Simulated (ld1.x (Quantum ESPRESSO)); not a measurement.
# Yb PAW: all-electron and pseudo phase curves

ytterbium (Yb), PAW, made with ld1.x (Quantum ESPRESSO) 7.5 (revPBE, fully relativistic). Core [Kr] 4d10, reference 4f14 5s2 5p6 5d0 6s1.5 6p0 (charge +0.5). Waves: 5s (bound): rcut 1.75, rcutus 1.95 bohr; 6s (bound): rcut 1.75, rcutus 1.95 bohr; 5p (bound): rcut 1.90, rcutus 2.25 bohr; 6p (bound, empty): rcut 1.90, rcutus 2.25 bohr; 5d (bound, empty): rcut 2.15, rcutus 2.70 bohr; 5d channel at 0.6 Ry: rcut 2.15, rcutus 2.70 bohr; 4f (bound): rcut 0.75, rcutus 0.90 bohr; 4f channel at 3.85 Ry: rcut 0.75, rcutus 0.90 bohr. Local part: all-electron potential smoothed inside 2.50 bohr (lloc = -2). Core correction: Bessel-smoothed model core inside 0.95 bohr. Augmentation charge: BESSEL, radius 0.85 bohr.

Open shells are filled in proportion to 2j + 1 (rel_dist='average').

The phase is arctan(r·u′/u) with u = r·R(r), unwrapped; energies in Ry, scanned from -6 to 5 Ry. A pole is an energy at which the radial function vanishes at the test radius. The pseudo phase is shifted by a multiple of π to meet the all-electron one at the reference energy, and phase errors are pseudo minus all-electron; the curves can meet again beyond the range given. Levels narrower than the energy grid can be missing from the lists of poles.

```tsv
channel	radius (bohr)	reference energy (Ry)	poles, all-electron	poles, pseudo	unbroken range about the reference energy with phases within 0.05 rad	phase error 1 Ry above the reference energy (rad)
s	2.95	-0.47	-4.24, 1.80	-4.24, 1.80	the whole range	+0.000
p1/2	2.95	-0.25	-2.50, 2.86	-2.50, 2.84	the whole range	-0.001
p3/2	2.95	-0.23	-2.01, 3.30	-2.01, 3.27	the whole range	-0.002
d3/2	2.95	-0.26	0.44	0.44	the whole range	-0.000
d5/2	2.95	-0.24	0.51	0.51	the whole range	+0.000
f5/2	2.95	-0.51	-0.49, 3.31	-0.49, 3.31	the whole range	+0.004
f7/2	2.95	-0.41	-0.39, 3.34	-0.39, 3.34	the whole range	+0.005
```

The ghost test of this file was not conclusive.

Phases in the p1/2 channel:

```json
{"E (Ry)": "-6.00", "all-electron": "1.422", "pseudo": "1.422"}
{"E (Ry)": "-5.74", "all-electron": "1.418", "pseudo": "1.418"}
{"E (Ry)": "-5.48", "all-electron": "1.413", "pseudo": "1.413"}
{"E (Ry)": "-5.22", "all-electron": "1.408", "pseudo": "1.408"}
{"E (Ry)": "-4.96", "all-electron": "1.403", "pseudo": "1.403"}
{"E (Ry)": "-4.70", "all-electron": "1.397", "pseudo": "1.397"}
{"E (Ry)": "-4.44", "all-electron": "1.390", "pseudo": "1.390"}
{"E (Ry)": "-4.18", "all-electron": "1.382", "pseudo": "1.382"}
{"E (Ry)": "-3.92", "all-electron": "1.372", "pseudo": "1.372"}
{"E (Ry)": "-3.66", "all-electron": "1.360", "pseudo": "1.360"}
{"E (Ry)": "-3.40", "all-electron": "1.343", "pseudo": "1.343"}
{"E (Ry)": "-3.14", "all-electron": "1.316", "pseudo": "1.316"}
{"E (Ry)": "-2.88", "all-electron": "1.249", "pseudo": "1.249"}
{"E (Ry)": "-2.62", "all-electron": "-0.530", "pseudo": "-0.530"}
{"E (Ry)": "-2.36", "all-electron": "-1.698", "pseudo": "-1.698"}
{"E (Ry)": "-2.10", "all-electron": "-1.765", "pseudo": "-1.766"}
{"E (Ry)": "-1.84", "all-electron": "-1.802", "pseudo": "-1.802"}
{"E (Ry)": "-1.58", "all-electron": "-1.833", "pseudo": "-1.834"}
{"E (Ry)": "-1.32", "all-electron": "-1.868", "pseudo": "-1.868"}
{"E (Ry)": "-1.06", "all-electron": "-1.910", "pseudo": "-1.910"}
{"E (Ry)": "-0.80", "all-electron": "-1.965", "pseudo": "-1.965"}
{"E (Ry)": "-0.54", "all-electron": "-2.044", "pseudo": "-2.044"}
{"E (Ry)": "-0.28", "all-electron": "-2.169", "pseudo": "-2.169"}
{"E (Ry)": "-0.02", "all-electron": "-2.387", "pseudo": "-2.387"}
{"E (Ry)": "0.24", "all-electron": "-2.806", "pseudo": "-2.806"}
{"E (Ry)": "0.50", "all-electron": "-3.456", "pseudo": "-3.457"}
{"E (Ry)": "0.76", "all-electron": "-3.982", "pseudo": "-3.983"}
{"E (Ry)": "1.02", "all-electron": "-4.263", "pseudo": "-4.264"}
{"E (Ry)": "1.28", "all-electron": "-4.416", "pseudo": "-4.417"}
{"E (Ry)": "1.54", "all-electron": "-4.510", "pseudo": "-4.511"}
{"E (Ry)": "1.80", "all-electron": "-4.573", "pseudo": "-4.574"}
{"E (Ry)": "2.06", "all-electron": "-4.619", "pseudo": "-4.621"}
{"E (Ry)": "2.32", "all-electron": "-4.655", "pseudo": "-4.657"}
{"E (Ry)": "2.58", "all-electron": "-4.685", "pseudo": "-4.687"}
{"E (Ry)": "2.84", "all-electron": "-4.710", "pseudo": "-4.713"}
{"E (Ry)": "3.10", "all-electron": "-4.733", "pseudo": "-4.736"}
{"E (Ry)": "3.36", "all-electron": "-4.755", "pseudo": "-4.758"}
{"E (Ry)": "3.62", "all-electron": "-4.776", "pseudo": "-4.780"}
{"E (Ry)": "3.88", "all-electron": "-4.797", "pseudo": "-4.803"}
{"E (Ry)": "4.14", "all-electron": "-4.820", "pseudo": "-4.828"}
{"E (Ry)": "4.40", "all-electron": "-4.846", "pseudo": "-4.857"}
{"E (Ry)": "4.66", "all-electron": "-4.876", "pseudo": "-4.892"}
{"E (Ry)": "4.92", "all-electron": "-4.913", "pseudo": "-4.938"}
```

Timing: the calculation behind this took 6.5 s (wall time) on one thread (processor not recorded).
